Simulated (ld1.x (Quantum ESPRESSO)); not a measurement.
**Configuration tests for Co (Z = 27) (ultrasoft)**

Co, ultrasoft, made with ld1.x (Quantum ESPRESSO) 7.5 (PBEsol, scalar-relativistic). Core [Ne], reference 3s2 3p6 3d7 4s2 4p0. Waves: 3s (bound): rcut 1.15, rcutus 1.50 bohr; 4s (bound): rcut 1.15, rcutus 1.50 bohr; 3p (bound): rcut 1.30, rcutus 1.40 bohr; 4p (bound, empty): rcut 1.30, rcutus 1.40 bohr; 3d (bound): rcut 1.00, rcutus 1.15 bohr; 3d channel at -0.3 Ry: rcut 1.00, rcutus 1.15 bohr. Local part: all-electron potential smoothed inside 0.90 bohr (lloc = -1). Core correction: a·sin(br)/r model core inside 0.70 bohr. Augmentation charge: built from norm-conserving waves at rcut, not smoothed further.

Energies are relative to the spin-unpolarised reference configuration 3s2 3p6 3d7 4s2 4p0; without spin polarisation the order of configurations can differ from experiment. Not all tests gave a result: test run stopped at test 5 of 7 (negative norm?).

Its overlap operator is not positive definite in a basis up to 400 Ry (lowest eigenvalue s -0.11, p -0.95), so the file is unfit for use: the generalised eigenproblem breaks down once the basis is large enough, and its test numbers describe a broken file.

```json
{"valence configuration": "3s2 3p6 3d7 4s1 4p0", "charge": "+1", "ΔE all-electron (eV)": "9.045", "error AE − PS (meV)": "+1161"}
{"valence configuration": "3s2 3p6 3d7 4s0 4p0", "charge": "+2", "ΔE all-electron (eV)": "25.742", "error AE − PS (meV)": "+3391"}
{"valence configuration": "3s2 3p6 3d6 4s0 4p0", "charge": "+3", "ΔE all-electron (eV)": "61.579", "error AE − PS (meV)": "+5901"}
{"valence configuration": "3s2 3p6 3d7.5 4s1.5 4p0", "charge": "0", "ΔE all-electron (eV)": "-0.965", "error AE − PS (meV)": "+408"}
```

These tests converged, but a pseudo level misses the all-electron one widely, so the file describes the atom poorly there or has found another state: 3s2 3p6 3d7 4s0 4p0: 3d by 2.0 eV; 3s2 3p6 3d6 4s0 4p0: empty 4s by 4.3 eV. ld1.x printed “convergence not achieved” for 1 of the counted tests; its residual had stalled under 1e-8, short of the target of 1e-14.

The ghost test of this file was not conclusive.  The potential misses its own reference levels by up to 0.7 eV.

The calculation behind this needed 2.7 s of wall time on one thread (processor not recorded).
